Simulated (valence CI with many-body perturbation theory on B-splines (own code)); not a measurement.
Energy levels of Cm74+

Method: relativistic CI+MBPT: four valence electrons over a frozen Dirac-Fock core [Ar], radial functions for each j: 9 s, 9 p, 10 d, 8 f, 5 g, 3 h, 1 i, with the one-electron correlation potential Σ1 (screened to all orders), the two-electron term Σ2, the three-electron term Σ3, Breit, model QED; selected single and double excitations, second order for the rest (own B-spline code, finite nucleus).

No measured spectrum was set against this ion. As an estimate, large intervals hold to a few tenths of a per cent, small ones and those within an open d or f shell to about a per cent. The list stops below the first excitations out of the core. Only levels of the ground parity were solved; by the run's estimate the other parity begins above the list, which can be wrong where configurations are misplaced.

Levels 1 to 5 of 5, with energies above the lowest level, (3d3/2^4) J=0. "Leading %" is the weight of the configuration and term that name the level; weights of strongly mixed levels are sums over their largest components and can fall short. In the jj column 3d3/2^4 stands for four electrons in 3d with j = 3/2. Lifetimes count E1, E2, E3, M1 and M2 decay at the calculated energies, and are blank where another channel may lead or the interval is too uncertain; long ones can be off by a factor of two.

```
No.  Configuration  Term  J  E (cm⁻¹)  Leading %      g  Second component  Lifetime             Leading jj
  1            3d4    3P  0         0         62              22 % 3d4 5D                  3d3/2^4 (100 %)
  2            3d4    5D  1   1898100         52  1.481       48 % 3d4 3P   6.54 ns  3d3/2^3 3d5/2 (100 %)
  3            3d4    1G  4   2014800         27  1.036       27 % 3d4 3F            3d3/2^3 3d5/2 (100 %)
  4            3d4    1D  2   2077100         22  1.152       22 % 3d4 5D   7.58 μs   3d3/2^3 3d5/2 (99 %)
  5            3d4    3F  3   2109000         32  1.073       20 % 3d4 3G             3d3/2^3 3d5/2 (99 %)
```

The ionisation energy to 3d3 2D_3/2 of the next ion comes out as 9627.4 eV (NIST: 9630 ± 90 eV (theoretical)). All 5 levels together are meant to be complete up to 2773900 cm⁻¹.

Cost: the calculation behind this needed 79 s (wall time) on one thread of Intel Xeon Platinum 8259CL (Skylake/Cascade Lake). The host was shared with other jobs.
